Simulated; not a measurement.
Reactions of CH₇BFNSi, SMILES `C[SiH](N)BF`.

Program: an electronic-structure code. Geometries: PBE0-D4/def2-TZVP. ΔE: electronic, gas phase. CCSD(T)/CBS is the MP2 limit (def2-TZVPP, def2-QZVPP) plus CCSD(T) − MP2 in def2-TZVPP, frozen cores. This one scheme is used for every species. Functionals use def2-TZVPP. def2 core potentials past Kr. For Br, Ga, In, Se outer-core shells are correlated without core-valence functions, which leaves a few kJ/mol of doubt a bond. Scalar relativity is left out up to krypton. Each species was taken in one conformer, which may not be the lowest.

```
                                                                           reaction  r2SCAN-D4 (kJ/mol)  CCSD/CBS(def2) (kJ/mol)  MP2/CBS(def2) (kJ/mol)  PBE0-D4 (kJ/mol)  CCSD(T)/CBS(def2) (kJ/mol)
                             `C[SiH](N)BF` + `O[SiH2]O` → `O[SiH2]OBF` + `C[SiH2]N`                -183                     -183                    -186              -175                        -181
                                       `C[SiH](N)BF` + `C=N` → `C=NBF` + `C[SiH2]N`                -133                     -121                    -129              -126                        -121
                                          `C[SiH](N)BF` + H₂S → `C[SiH](N)S` + `BF`                -104                     -104                    -117              -100                        -105
                                       `C[SiH](N)BF` + CH₃NH₂ → `CNBF` + `C[SiH2]N`                -181                     -178                    -184              -175                        -177
                                       `C[SiH](N)BF` + `OBO` → `OBOBF` + `C[SiH2]N`                -160                     -161                    -164              -151                        -159
            `C[SiH](N)BF` + `[F][Al]([F])[SeH]` → `C[Se][Al]([F])[F]` + `N[SiH2]BF`                  56                       55                      55                54                          54
`C[SiH](N)BF` + `[OH][Ga]([Br])[O][SiH3]` → `C[O][Ga]([Br])[O][SiH3]` + `N[SiH2]BF`                 103                      104                     112               103                         104
      `C[SiH](N)BF` + `[F][In]([Cl])[SeH]` → `N[SiH](Cl)BF` + `[CH3][In]([F])[SeH]`                  -3                       -2                     -10                -3                          -4
                                          `C[SiH](N)BF` + H₂O → `C[SiH](N)O` + `BF`                -145                     -146                    -152              -133                        -144
                                   `C[SiH](N)BF` + `N=C=O` → `O=C=NBF` + `C[SiH2]N`                -154                     -151                    -158              -147                        -149
```

Largest T1 diagnostic: 0.018, for `N=C=O`.

Wall-clock times of runs on species here (3 to 12 atoms): PBE0-D4/def2-TZVPP single point (25 runs), 0.2 to 8.5 s each on 2 to 4 threads, plus one NVIDIA H100 GPU for one of the runs; CCSD(T)/def2-QZVPP single point (8 runs), 1.4 to 28 s each on 2 threads, plus one NVIDIA H100 GPU for 3 of the runs; PBE0-D4/def2-TZVP relaxation (25 runs), 0.6 s to 1.9 min each on 2 to 4 threads, plus one NVIDIA H100 GPU for 2 of the runs; PBE0-D4/def2-TZVP vibrational analysis (21 runs), 0.8 s to 4.6 min each on 2 to 4 threads, plus one NVIDIA H100 GPU for one of the runs. They ran on various AMD EPYC and Arm Neoverse processors (where recorded). Some hosts and some GPUs were shared with other jobs. The program was a development build.
